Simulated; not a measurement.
Cost and result up the ladder for cis-PdMe2(SMe2)2 (C6H18PdS2) (27 atoms). Total charge 0; singlet. Geometry: PBE-D4/def2-SVP.

Cartesian coordinates in Å:
```
Pd 0.305 0.544 0.299
C -0.262 2.453 0.747
H -0.420 3.008 -0.204
H 0.465 3.018 1.362
H -1.226 2.404 1.303
C 2.142 0.960 1.087
H 2.282 0.346 2.005
H 2.301 2.023 1.352
H 2.910 0.668 0.335
S 0.843 -1.794 -0.169
C 2.405 -2.305 0.610
C 1.349 -1.812 -1.921
H 3.213 -1.580 0.388
H 2.683 -3.321 0.268
H 2.228 -2.317 1.702
H 2.186 -1.106 -2.088
H 1.633 -2.838 -2.231
H 0.467 -1.480 -2.501
S -1.824 -0.020 -0.763
C -2.827 1.460 -1.097
C -2.818 -0.775 0.565
H -2.899 2.099 -0.196
H -3.834 1.162 -1.450
H -2.308 2.024 -1.894
H -2.897 -0.084 1.427
H -3.823 -1.051 0.189
H -2.274 -1.687 0.877
```

The program on 4 threads of Arm Neoverse V1 on a shared host. Times are rough, and most runs start from the orbitals of an earlier one. CAM-B3LYP-D4/def2-TZVP serves as the yardstick here, not as an exact answer. Differences are given only for rows in sets of like size (and for xTB, whose basis is part of the method), since another set adds its own error. Binding counts from free atoms at the same level (Pd singlet, C triplet, H doublet, S triplet; other spins of the atoms weren't run), without zero-point energy or a counterpoise term.

In the def2 sets Pd takes a core potential; there is no spin–orbit coupling. Correlated methods freeze 16 core orbitals; core or outer-core shells of Pd are correlated, in sets that lack core-valence functions. The rows differ in basis, and correlated rows in double-zeta sets carry the largest basis error.

Correlated methods converge slowly with the basis, most of all in double-zeta sets.

| level | functions | wall time | binding energy per atom (eV) | difference from CAM-B3LYP-D4/def2-TZVP (eV) | remarks |
| --- | --- | --- | --- | --- | --- |
| PBE-D4/def2-SVP | 241 | 5.5 s | 3.77 | – | – |
| LDA (SPW92)/def2-TZVP | 408 | 6 s | 4.21 | 0.53 | – |
| PBE0-D4/def2-SVP | 241 | 9.5 s | 3.71 | – | – |
| MP2/def2-SVP | 241 | 9.5 s | 3.53 | – | test for broken spin undecided |
| PBE-D4/def2-TZVP (with forces) | 408 | 13 s | 3.76 | 0.08 | – |
| r2SCAN-D4/def2-TZVP | 408 | 20 s | 3.72 | 0.04 | – |
| PBE0-D4/def2-TZVP | 408 | 21 s | 3.69 | 0.01 | – |
| CAM-B3LYP-D4/def2-TZVP (with forces) | 408 | 35 s | 3.68 | 0.00 | – |
